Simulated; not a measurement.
Species: Hf+. Configuration: [Kr] 4d10 4f14 5s2 5p5.5 5d1 6s2 7s0.5 (fractional occupations, a model configuration). Calculated with a radial shooting solver on a logarithmic mesh with Libxc functionals: non-relativistic Kohn-Sham, RPBE, spin-polarised, spherical densities, point nucleus; open shells are filled with parallel spins first (spin-orbit coupling, left out, can overturn this in heavy ions); relativity is left out, which matters for an element this heavy.

Normalised radial functions P(r) = r R(r), r in bohr:

```
   r/bohr * 4f up (the largest magnitude, 1.26, reaches the edge; | marks zero)
 0.003076 *
  0.00505 *
 0.008294 *
  0.01351 *
  0.02219 *
  0.03643 *
  0.05983 |*
  0.09825 |     *
   0.1613 |                  *
   0.2649 |                                        *
   0.4351 |                                                      *
   0.7144 |                                           *
    1.173 |                     *
    1.911 |     *
    3.138 |*
    5.154 *
    8.463 *
     13.9 *
    22.82 *
```

4f up: eigenvalue -38.340 eV, 0 radial nodes, <r> = 0.650 bohr, 90 % of the charge inside 1.09 bohr.

Timing: the run behind this took 0.43 s on one thread (processor not recorded).
